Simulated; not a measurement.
Ce45+, configuration [Ne] 3s2 3p1.

Method: Dirac Kohn-Sham, exchange-only PBE, spin-unpolarised, spherical densities, finite nucleus; open shells fill j = l - 1/2 first; Fermi nuclear charge, rms radius 4.8771 fm; computed with a radial shooting solver on a logarithmic mesh with Libxc functionals.

Energy parts (Ry):
| part | energy |
|---|---|
| total | -13839.9316 |
| kinetic | 15073.9917 |
| electron-nucleus | -30226.0787 |
| Hartree | 1534.8965 |
| exchange | -222.7410 |

Orbitals (lengths in bohr, moments of r in powers of bohr; <r^-3> diverges for s and p1/2):
| orbital | occ. | eigenvalue (Ry) | <r^-3> | <r^2> | <r^4> |
|---|---|---|---|---|---|
| 1s1/2 | 2 | -3179.511 | - | 0.0008198 | 1.770e-06 |
| 2s1/2 | 2 | -683.7819 | - | 0.01257 | 0.0002694 |
| 2p1/2 | 2 | -660.4643 | - | 0.009177 | 0.0001674 |
| 2p3/2 | 4 | -626.5464 | 7324 | 0.01034 | 0.0002065 |
| 3s1/2 | 2 | -274.9385 | - | 0.07084 | 0.007325 |
| 3p1/2 | 1 | -266.6432 | - | 0.06429 | 0.006279 |
| 3p3/2 | 0 | -257.8683 | 1956 | 0.06899 | 0.007179 |

The highest occupied level is 3p1/2 at -3627.9 eV. The electron density at the nucleus is 3.846e+05 e/bohr^3. For comparison, the ionisation energy in NIST's Atomic Spectra Database is 3672 eV (theoretical). In exact Kohn-Sham theory the highest level is minus the ionisation energy, but local and semilocal functionals leave it too shallow, through self-interaction and a potential that decays too fast; potentials with the right tail come closer. The density falls to 0.001 e/bohr^3 at r = 0.68 bohr. Summed over all electrons, <r^2> = 0.2925 bohr^2, which gives a Langevin (diamagnetic) susceptibility term of -0.232 x 10^-6 cm^3/mol.

Beside tabulated values, note that spin-unpolarised runs miss the spin-polarisation part of the exchange energy of open shells.

The calculation behind this took 4 s of wall time on one thread (processor not recorded).
